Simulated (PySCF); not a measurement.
# How the method moves the HOMO and LUMO of `CCCC[N+](=O)[O-]`

C₄H₉NO₂.
Cartesian coordinates in Å at the PBE0-D3(BJ)/def2-SVP level; atoms count from 1:
```xyz
16
C4H9NO2 angstrom
C     -1.6932    0.5092    0.6492
C     -0.8956   -0.7677    0.4308
C      0.0451   -0.7343   -0.7705
C      1.0568    0.3980   -0.7474
N      1.8774    0.3353    0.5016
O      1.8209    1.2768    1.2584
O      2.5294   -0.6685    0.6724
H     -2.2550    0.7944   -0.2555
H     -1.0422    1.3528    0.9263
H     -2.4205    0.3837    1.4650
H     -0.3109   -0.9993    1.3384
H     -1.5810   -1.6209    0.2993
H      0.5930   -1.6864   -0.8428
H     -0.5329   -0.6265   -1.7042
H      0.5962    1.3921   -0.7575
H      1.7703    0.3105   -1.5787
```

Basis pcSseg-1 throughout (PySCF), one geometry. Isolated species at its PBE0-D3(BJ)/def2-SVP geometry (one conformer only).

**Question.** How do the orbital energies, the gap and the dipole change with the method?

**Answer.** 
```tsv
method	kind	HOMO (eV)	LUMO (eV)	gap (eV)	μ (D)	SCF cycles
BLYP	GGA	-6.57	-2.65	3.92	3.39	16
OPBE	GGA	-6.60	-2.62	3.99	3.37	16
B97-D	GGA	-6.74	-2.75	3.99	3.44	16
B97-2	global hybrid	-8.25	-1.81	6.44	3.63	15
wB97X-D	range-separated hybrid	-10.55	0.13	10.68	3.73	14
HF	Hartree–Fock	-12.33	2.61	14.93	4.25	12
```

The HOMO spans 5.76 eV, from BLYP down to HF, and the gap runs from 3.92 eV (BLYP) to 14.93 eV (HF). Over the methods BLYP (0 %), OPBE (0 %), B97-D (0 %), B97-2 (21 %), HF (100 %), a straight line through the gap against the share of exact exchange rises by 1.10 eV for each 10 % (correlation coefficient 1.000). The dipole ranges from 3.37 D (OPBE) to 4.25 D (HF). This basis has no diffuse functions.

Wall-clock times with 16 atoms in the input: HF/pcSseg-1 NMR shielding, 18 s; B97-2/pcSseg-1 NMR shielding, 29 s; wB97X-D/pcSseg-1 NMR shielding, 35 s; B97-D/pcSseg-1 NMR shielding, 47 s; OPBE/pcSseg-1 NMR shielding, 49 s; BLYP/pcSseg-1 NMR shielding, 50 s. They ran on one thread (processor not recorded). This isn't a like-for-like benchmark.
